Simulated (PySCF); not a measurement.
**Structure from NMR data**

An unknown has the formula C2H9NSi3. Its calculated NMR data are:

¹H NMR (500 MHz, computed): δ 3.65 (s, 6H), 0.58 (s, 3H).

¹³C{¹H} NMR (computed): δ 126.1 (C), -2.2 (CH3).

Computed data (PySCF 2.14): geometry from GFN2-xTB, GIAO PBE0/pcSseg-1 shieldings. In vacuum, one averaged value for each set of equivalent atoms, non-relativistic Hamiltonian, one conformer.

Scale: TMS for ¹H (σref 31.72), ¹³C (σref 186.93) (reference shieldings calculated alike).

Task: Which candidate is it?
A. N#CC([SiH3])([SiH3])[SiH3]
B. C[Si]([SiH3])([SiH3])C#N
C. N#CC[SiH]([SiH3])[SiH3]
D. C#C[SiH2]N([SiH3])[SiH3]

Result: B. 

- Rings plus π bonds: 2 (no ring in the answer).
- 2 carbon signals for 2 carbons: no two carbons are equivalent.
- Carbon types of the structure: 1 × C, 1 × CH3, leaving 6 H on heteroatoms.
- δC 126.1: nitrile carbon; typical of a nitrile.
- δC -2.2: methyl carbon bonded to Si; an electropositive neighbour leaves it electron-rich and shielded.
- δH 3.65: hydrogen on a silicon bonded to Si.
- δH 0.58: hydrogen on a methyl carbon bonded to Si; an electropositive neighbour shields it, as in TMS itself.

The others: C#C[SiH2]N([SiH3])[SiH3] would give 3 signals for carbon-bound and other non-exchanging H, not 2; N#CC[SiH]([SiH3])[SiH3] would give 3 signals for carbon-bound and other non-exchanging H, not 2; N#CC([SiH3])([SiH3])[SiH3] would give 1 signal for carbon-bound and other non-exchanging H, not 2.

Shifts are as computed. Against solution values, carbons near 30 ppm lie about +3 ppm off and those near 130 ppm about +5 ppm. Of 1309 compounds with measured shifts, 239 miss one by over three times the rms of a fit or turn the order of signals round; such compounds aren't used in these exercises. No couplings were computed; multiplicities are counted from neighbouring protons, with m where these are inequivalent, close in shift, in a saturated or five-membered ring or joined by F or P, and br s for small geminal =CH2 splittings.

Run times: 4 timed runs behind this (PBE0/pcSseg-1 NMR shielding; inputs of 15 atoms) took 24 to 56 s of wall time each, on one thread of Arm Neoverse N1 or Arm Neoverse V2 (where recorded). Some hosts were shared with other jobs, which can slow a run.
